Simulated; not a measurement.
Fm12+, 88 electrons, occupied as [Hg] 5f6 6p2. Calculated with a radial shooting solver on a logarithmic mesh with Libxc functionals: Dirac Kohn-Sham, PBE, spin-unpolarised, spherical densities, point nucleus; open shells are shared between the two j in proportion to 2j + 1.

Unscreened Slater integrals over Kohn-Sham orbitals (cm^-1). Large and small components are both included.

integral          value
F0(6p3/2,6p3/2)  148650
F2(6p3/2,6p3/2)   82138
F0(6p3/2,5f7/2)  170250
F2(6p3/2,5f7/2)   73565
G2(6p3/2,5f7/2)   35905
G4(6p3/2,5f7/2)   29323
F0(6p3/2,5f5/2)  170860
F2(6p3/2,5f5/2)   72916
G2(6p3/2,5f5/2)   34518
G4(6p3/2,5f5/2)   28386
F0(6p3/2,6p1/2)  156200
G2(6p3/2,6p1/2)   79434
F0(5f7/2,5f7/2)  221730
F2(5f7/2,5f7/2)  114780
F4(5f7/2,5f7/2)   76929
F6(5f7/2,5f7/2)   57278
F0(5f7/2,5f5/2)  223390
F2(5f7/2,5f5/2)  115550
F4(5f7/2,5f5/2)   77423
G2(5f7/2,5f5/2)  115320
G4(5f7/2,5f5/2)   77297
G6(5f7/2,5f5/2)   57551
F0(5f7/2,6p1/2)  184640
G4(5f7/2,6p1/2)   41379
F0(5f5/2,5f5/2)  225100
F2(5f5/2,5f5/2)  116390
F4(5f5/2,5f5/2)   77989
F0(5f5/2,6p1/2)  185440
G2(5f5/2,6p1/2)   51907
F0(6p1/2,6p1/2)  165940

Cost: the run behind this needed 0.23 s of wall time on one thread (processor not recorded).
